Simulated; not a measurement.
Frontier orbitals of CH₅GaO₂, SMILES `C[O][GaH][OH]`.

```xyz
9

C     0.9814    1.0518   -0.4969
O     0.4533    0.6844    0.7563
Ga   -0.7076   -0.6360    0.9632
O    -1.1224   -1.4362   -0.5790
H     0.7269    2.0954   -0.7120
H     0.6075    0.4316   -1.3189
H     2.0734    0.9685   -0.4738
H    -1.2630   -1.0027    2.3588
H    -1.7493   -2.1568   -0.4978
```

Charge 0, multiplicity 1. Correlated methods include outer-core shells of Ga, which these sets cover unevenly. Scalar relativity is left out up to krypton. Geometry: relaxed with PBE0-D4/def2-TZVP. It is one conformer, not always the lowest. Basis def2-TZVPP.

```csv
functional,HOMO (eV),LUMO (eV),gap (eV)
LDA (SPW92),-6.43,-1.56,4.87
PBE,-6.27,-1.30,4.97
r2SCAN,-6.57,-1.00,5.57
PBE0,-7.78,-0.53,7.25
ωB97M-V,-10.18,1.12,11.30
```

(1) What is the vertical ionisation energy at frozen-core CCSD(T)/def2-TZVPP? (Best estimate.)

Answers

(1) The calculation gave: 10.28 eV (T1 of the cation 0.026).

Against PBE, PBE0 changes HOMO and LUMO by −1.50 and +0.77 eV, ωB97M-V by −3.91 and +2.43 eV. A gap of 4.97 eV thus becomes 11.31 eV for the same molecule, so an orbital gap means little without its functional. A positive LUMO is unbound and depends on the basis. −ε(HOMO) differs from that ionisation energy by −4.01 eV with PBE and −0.10 eV with ωB97M-V.

Wall times of runs on this molecule (9 atoms): PBE0-D4/def2-TZVPP single point, 3 s on 2 threads; B97M-V/def2-TZVPP single point, 8.5 s on 2 threads; wB97M-V/def2-TZVPP single point, 11 s on 2 threads; PBE0-D4/def2-TZVP vibrational analysis, 2.4 min on one NVIDIA H100 GPU, with 2 threads. The processor was AMD EPYC 7R13. The hosts and some GPUs were shared, and the program was a development build.
